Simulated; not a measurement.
Computed with an electronic-structure code on PBE0-D4/def2-TZVP structures; ΔE is electronic, products minus reactants. CCSD(T)/CBS is the MP2 limit (def2-TZVPP, def2-QZVPP) plus CCSD(T) − MP2 in def2-TZVPP, frozen cores. This one scheme is used for every species. Functionals use def2-TZVPP. B3LYP here is the variant with VWN-RPA as its local correlation; programs differ in this. HSE06 is defined as in plane-wave codes. One conformer a species, not always the lowest.

`[SiH3][Si]1(P)CC1` + H–F → `F[Si]1([SiH3])CC1` + PH₃  (cleavage of the Si–P bond)

```tsv
level	ΔE (kJ/mol)	difference from CCSD(T)/CBS
LDA (SPW92)	-83.8	5.5
PBE-D4	-78.0	11.3
revPBE-D4	-73.1	16.2
BLYP-D4	-96.2	-6.9
r2SCAN-D4	-94.9	-5.6
B97M-V	-101.9	-12.6
PBE0-D4	-80.4	8.9
B3LYP-D4	-98.4	-9.1
r2SCANh-D4	-94.1	-4.8
r2SCAN0-D4	-93.2	-3.9
HSE06-D4	-79.9	9.4
CAM-B3LYP-D4	-109.7	-20.4
ωB97X-V	-101.3	-12.0
ωB97M-V	-100.7	-11.4
B2PLYP	-104.1	-14.8
PBE-QIDH	-87.2	2.1
PBE	-86.0	3.3
revPBE	-86.9	2.4
BLYP	-111.5	-22.2
r2SCAN	-97.2	-7.9
PBE0	-87.7	1.6
B3LYP	-111.2	-21.9
r2SCANh	-96.6	-7.3
r2SCAN0	-96.0	-6.7
BHLYP	-117.4	-28.1
CAM-B3LYP	-117.6	-28.3
LC-ωPBE	-99.0	-9.7
RPA@PBE/def2-TZVPP	-96.0	-6.7
HF/def2-SVP	-115.8	-26.5
MP2/def2-SVP	-84.9	4.4
CCSD/def2-SVP	-93.6	-4.3
CCSD(T)/def2-SVP	-89.0	0.3
MP2/def2-TZVPP	-85.7	3.6
SCS-MP2/def2-TZVPP	-97.3	-8.0
CCSD(T)/def2-TZVPP	-92.0	-2.7
HF/def2-QZVPP	-131.6	-42.3
MP2/def2-QZVPP	-84.8	4.5
SCS-MP2/def2-QZVPP	-96.4	-7.1
HF/CBS(def2)	-131.9	-42.6
MP2/CBS(def2)	-83.0	6.3
CCSD(T)/CBS	-89.3	0
```

(1) What do rigid-rotor, harmonic-oscillator terms from PBE0-D4/def2-TZVP frequencies (298.15 K, 1 bar) make of the CCSD(T)/CBS value? (Estimate.)

Largest T1 diagnostic among the species: 0.013.

Results:

(1) The calculation gave: ΔZPE = -2.5 kJ/mol, ΔH = -94.2 kJ/mol, ΔS = 3 J/(mol·K), ΔG = -95.0 kJ/mol.

Leaving LDA and LC-ωPBE aside and taking each functional with its dispersion term where it has one, the values spread over 36.6 kJ/mol, from CAM-B3LYP-D4 to revPBE-D4. From BLYP to BHLYP (50 % exact exchange), in def2-TZVPP and without D4, ΔE moves by −5.9 kJ/mol.

CCSD(T)/CBS has its own doubt, a few kJ/mol and more with outer-core shells, so smaller differences from it don't rank the levels.

Wall times of runs on species here (2 to 14 atoms): BLYP-D4/def2-TZVPP single point (4 runs), 0.15 to 3.1 s each; PBE0-D4/def2-TZVPP single point (4 runs), 0.15 to 4.1 s each; B3LYP-D4/def2-TZVPP single point (4 runs), 0.25 to 6.5 s each; B97M-V/def2-TZVPP single point (4 runs), 0.45 to 13 s each; wB97M-V/def2-TZVPP single point (4 runs), 0.55 to 16 s each; CCSD(T)/def2-TZVPP single point (4 runs), 0.25 s to 4 min each. They ran on 2 to 4 threads of Arm Neoverse V1 or Intel Xeon 6975P-C (where recorded). Some hosts were shared, and the program was a development build.
